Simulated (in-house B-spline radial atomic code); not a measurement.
Stripping polonium of all its electrons. The total binding energy is the sum of the 84 successive ionisation energies. Configuration: [Xe] 4f14 5d10 6s2 (6p1/2)2 (6p3/2)2. Computed with a radial B-spline atomic code at the basis-set limit: Dirac-Hartree-Fock, average of the jj configuration, Fermi nucleus of rms radius 5.5628 fm.

Dirac-Coulomb total energy: -22230.9428 hartree. First-order corrections (hartree): Breit 26.36, self-energy 23.13, vacuum polarisation -4.825, recoil 0.0345.

Problem. What total binding energy follows, and how does it compare with the sum of NIST's ionisation energies?

Solution. 603718 eV from the corrected total, against 603927 ± 430 eV from NIST's table (measured, semi-empirical and theoretical entries, uncertainties added in quadrature). The difference, +208 eV, is within about twice the table's uncertainty, so it can't show the correlation energy.

Problem. What share of the binding belongs to the last two electrons?

Solution. 35 % by NIST's values (212047.7 eV).

Cost: the calculation behind this took 1.6 s of wall time on one thread (processor not recorded).
